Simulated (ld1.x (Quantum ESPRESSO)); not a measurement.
# Cutoff test, Pr (Z = 59), PAW

- Element: praseodymium
- Generator: ld1.x (Quantum ESPRESSO) 7.5
- Type: PAW
- Functional: PBEsol
- Relativity: scalar-relativistic
- Frozen core: [Kr] 4d10 4f2
- Valence charge: 11
- Reference configuration: 5s2 5p6 5d1 6s0 6p0 (charge +2)
- Partial waves: 5s (bound): rcut 2.00, rcutus 2.40 bohr; 6s (bound, empty): rcut 2.00, rcutus 2.40 bohr; 5p (bound): rcut 2.50, rcutus 3.25 bohr; 6p (bound, empty): rcut 2.50, rcutus 3.25 bohr; 5d (bound): rcut 2.20, rcutus 2.85 bohr; 5d channel at -0.55 Ry: rcut 2.20, rcutus 2.85 bohr
- Local potential: all-electron potential smoothed inside 2.60 bohr (lloc = -2)
- Core correction: Bessel-smoothed model core, default radius (core density twice the valence density)
- Augmentation charge: PSQ, inside the norm-conserving radii

The pseudo-atom Hamiltonian at the reference potential is diagonalised in spherical Bessel functions j_l(qr) that vanish at 20 bohr, with q² up to the cutoff. All-electron valence levels (Ry): 5s -4.0542, 6s -1.0177, 5p -2.7103, 6p -0.7373, 5d -1.0972.

Task: How do the lowest levels (Ry) of each channel move with the cutoff, and are there ghosts?

Result:

```tsv
cutoff (Ry)	s #1	s #2	s #3	p #1	p #2	d #1	d #2	f #1	f #2	Σ f·Δε (mRy)
8	-4.0506	-1.0038	-0.4279	-2.7098	-0.7372	-1.0794	-0.4062	-0.3268	-0.1806	27.8
10	-4.0537	-1.0103	-0.4303	-2.7100	-0.7372	-1.0934	-0.4097	-0.3271	-0.1808	6.9
12	-4.0539	-1.0144	-0.4318	-2.7101	-0.7373	-1.0967	-0.4108	-0.3272	-0.1809	2.0
15	-4.0540	-1.0166	-0.4326	-2.7102	-0.7373	-1.0970	-0.4110	-0.3272	-0.1809	1.0
18	-4.0542	-1.0175	-0.4330	-2.7102	-0.7373	-1.0971	-0.4110	-0.3272	-0.1809	0.5
21	-4.0542	-1.0176	-0.4330	-2.7103	-0.7373	-1.0972	-0.4110	-0.3272	-0.1809	0.2
400	-4.0542	-1.0177	-0.4331	-2.7103	-0.7373	-1.0972	-0.4110	-0.3272	-0.1809	0.0
```

Result: no extra level below or beside the all-electron valence levels (s, p, d, f tested); 10 mRy is reached at 10 Ry and 1 mRy at 15 Ry.

Test run stopped at test 1 of 7 (negative rho).

Cost: the run behind this took 3.4 s on one thread (processor not recorded).
